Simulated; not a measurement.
H4F2Ga2, singlet, at a GFN2-xTB geometry (such geometries of metal compounds can be far from the true shape), atoms displaced at random by about 0.08 Å a coordinate; B3LYP/STO-3G, gradient run with an electronic-structure code.

Here is a job for the program.
Input:
```yaml
crystal:
  periodic: [false, false, false]
  atoms:
    - {symbol: Ga, position_ang: [1.43884517, -0.01111764, 0.07856881]}
    - {symbol: Ga, position_ang: [-1.56983976, -0.06341240, 0.08494806]}
    - {symbol: F, position_ang: [0.07785253, 1.23777173, 0.11195202]}
    - {symbol: H, position_ang: [2.19209272, 0.14806936, 1.24856631]}
    - {symbol: H, position_ang: [2.18865125, 0.05633871, -1.34928680]}
    - {symbol: F, position_ang: [-0.00634267, -1.31120104, 0.02416570]}
    - {symbol: H, position_ang: [-2.18518888, -0.04977406, 1.38073768]}
    - {symbol: H, position_ang: [-2.17629142, -0.01341492, -1.27919693]}
basis:
  gaussian:
    orbitals: STO-3G
hamiltonian:
  xc: b3lyp
output: {forces: true}
```

**Question.** Predict the main parts of the log of this run.

**Answer.** 
```
Functional definition: B3LYP
570 factors; integrals over basis functions are off by at most 1.0e-4 eV
mean field evaluation 1: about -108060.9172 eV, gradient 5.2e2 eV
mean field evaluation 2: about -108478.4730 eV, gradient 2.4e2 eV
mean field evaluation 4: about -107435.2461 eV, gradient 2.8e2 eV
mean field evaluation 8: about -108941.2063 eV, gradient 3.2e1 eV
mean field evaluation 16: about -108946.1785 eV, gradient 9.6e-1 eV
mean field -108946.16509555 eV, -4003.6977208984 hartree, gradient 7.7e-5 eV, S^2 0.000000; 0 other end points of the search recorded, 0 dependent functions left out
the calculation of the forces begins
reference -108946.16529407 eV, -4003.6977281939 hartree; 42, 42 occupied and 8, 8 virtual orbitals, 570 factors
Total energy: -108946.16529407 eV, -4003.6977281939 hartree
Atom 0 at     1.438845    -0.011118     0.078569 Å, force     2.620339    -0.094334    -0.461317 eV/Å
Atom 1 at    -1.569840    -0.063412     0.084948 Å, force    -0.692861     0.314610    -0.228267 eV/Å
Atom 2 at     0.077853     1.237772     0.111952 Å, force    -1.335114    -2.404781    -0.227951 eV/Å
Atom 3 at     2.192093     0.148069     1.248566 Å, force    -1.883157    -0.267615    -1.834760 eV/Å
Atom 4 at     2.188651     0.056339    -1.349287 Å, force    -2.192689    -0.153383     2.568092 eV/Å
Atom 5 at    -0.006343    -1.311201     0.024166 Å, force    -0.555314     2.751170    -0.057538 eV/Å
Atom 6 at    -2.185189    -0.049774     1.380738 Å, force     2.009313    -0.042024    -2.234799 eV/Å
Atom 7 at    -2.176291    -0.013415    -1.279197 Å, force     2.029483    -0.103642     2.476540 eV/Å
Dipole moment:    -0.171431    -0.008151    -0.016000 e Å
```
